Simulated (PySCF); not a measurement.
Compound: Ti(CH2SiMe3)2Cl2, C8H22Cl2Si2Ti (singlet state).
Geometry (PBE0-D3(BJ)/def2-SVP, Å), atoms numbered from 1 in this order:
```xyz
35
C8H22Cl2Si2Ti angstrom
Ti    -0.0482   -0.5861   -0.0093
C     -0.3382    0.0092    1.8834
Si    -2.1509    0.1925    2.4160
C     -3.2177   -1.1015    1.5598
C     -2.2543   -0.0563    4.2800
C     -2.7341    1.9194    1.9624
H      0.1724   -0.7831    2.4660
H      0.2117    0.9584    2.0202
H     -3.2559   -0.9343    0.4717
H     -4.2504   -1.0534    1.9411
H     -2.8362   -2.1199    1.7322
H     -1.9238   -1.0684    4.5624
H     -1.6205    0.6694    4.8134
H     -3.2900    0.0719    4.6342
H     -2.1595    2.6877    2.5040
H     -2.6183    2.1000    0.8831
H     -3.7973    2.0517    2.2186
C      1.8461   -0.1181   -0.4688
Si     2.2470   -0.0669   -2.3233
C      1.8352    1.6421   -2.9852
C      4.0846   -0.4149   -2.5463
C      1.2566   -1.3784   -3.2417
H      2.0738    0.8491    0.0149
H      2.4205   -0.9187    0.0377
H      0.7771    1.8894   -2.8084
H      2.0209    1.6911   -4.0700
H      2.4549    2.4147   -2.5029
H      4.6978    0.3180   -1.9989
H      4.3440   -1.4191   -2.1752
H      4.3639   -0.3654   -3.6112
H      1.4090   -2.3795   -2.8095
H      0.1774   -1.1598   -3.2146
H      1.5632   -1.4125   -4.2997
Cl    -1.3477    0.6514   -1.2908
Cl    -0.2580   -2.7766   -0.0957
```

Level of theory: PySCF 2.14.0, density-fitted response routines, TDDFT wB97X-D/def2-SVPD, vertical, gas phase, core orbitals frozen in the response.

Kohn–Sham orbitals with the atoms that hold most of them (Löwdin shares over 4%, at most four atoms; ? is withheld):

```tsv
orbital	ε (eV)	atoms
HOMO-3	-10.38	C20 18%, C6 13%, Si19 11%, C22 10%
HOMO-2	-10.37	C18 12%, C2 11%, C4 10%, Si19 10%
HOMO-1	-9.82	Ti1 26%, C2 15%, C18 14%, C5 8%
HOMO	?	?
LUMO	-0.59	Ti1 80%, Cl34 6%, Cl35 5%
LUMO+1	-0.58	Ti1 80%, Cl34 6%, Cl35 6%
LUMO+2	-0.17	Ti1 72%, Cl35 9%, Cl34 8%
```

(1) Which atoms hold the HOMO, and with what shares?

(2) What is the HOMO energy, and the HOMO–LUMO gap?

Answers

(1) C18 (bonded to Si, Ti and 2 H) 18%; C2 (bonded to Si, Ti and 2 H) 17%; Ti1 (bonded to 2 C and 2 Cl) 14%; C21 (bonded to Si and 3 H) 8%. By element: carbon 44% or more, titanium 14%.

(2) ε(HOMO) = -9.62 eV; the gap is 9.03 eV (0.3319 hartree).

The HOMO–LUMO gap is 9.03 eV. Where does the response calculation put the lowest singlet, and from which orbitals?

S1 is at 3.49 eV (f = 0.0076), 5.54 eV below the gap, made of HOMO-1→LUMO+1 (76%). Its leading pair isn't HOMO and LUMO; the energies of that pair differ by 9.24 eV. Without the coupling terms of the response equations the lowest excitation would equal the gap.

For S1 the Löwdin share of titanium is 26% in HOMO-1 and 80% in LUMO+1.

Next come S2 at 3.62 eV (f 0.0002), HOMO-1→LUMO (75%); S3 at 3.66 eV (f 0.0003), HOMO→LUMO (79%); S4 at 3.89 eV (f 0.0004), HOMO→LUMO+1 (80%); S5 at 4.18 eV (f 0.0002), HOMO-1→LUMO+2 (77%).

Cost: the TDDFT wB97X-D/def2-SVPD run behind this (35 atoms in its input) took 3.8 min of wall time on 2 threads of AMD EPYC 9R45, with a peak memory of 4.7 GiB. The host was shared with other jobs.
